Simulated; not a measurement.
Relaxations of different proposals for one formula. [F3Ge]+. Multiplicity 1 throughout.

Atoms are numbered as in this geometry, which each start damages in one way:

```xyz
4

F     -1.0983    -1.2723     0.0266
Ge     0.0010     0.0001    -0.0018
F      1.6601    -0.3111    -0.0280
F     -0.5629     1.5834     0.0032
```
Charge +1, spin multiplicity 1.

Level of theory: PBE/def2-TZVP, restricted.

```csv
,start,first stationary point,final structure,point group,ΔE (kcal/mol)
A,bond Ge2-F4 stretched by 1.4 A,minimum,same bonds,D3h,0.0
B,all coordinates scaled by 0.88,minimum,same bonds,D3h,0.0
C,positions of Ge2 and F3 exchanged,minimum,unit of FGe + F2 held by a long Ge···F bond of 2.43 Å (total charge +1),Cs,95.8
D,bond F1-Ge2 stretched by 0.9 A,minimum,same bonds,D3h,0.0
```

ΔE is the electronic energy of the final structure above the lowest one found. Bonds are judged by distance (1.2 times the sum of covalent radii, 1.32 for bridging hydrogen, 1.5 where pieces are held stiffly; atoms across a flat four-ring of two O, N, S or halogen bridges, and doubly bridged s-block atoms, are not joined). An optimiser finds the nearest stationary point, so a lower structure may exist.
C: Which piece holds the charge is not read from the run.
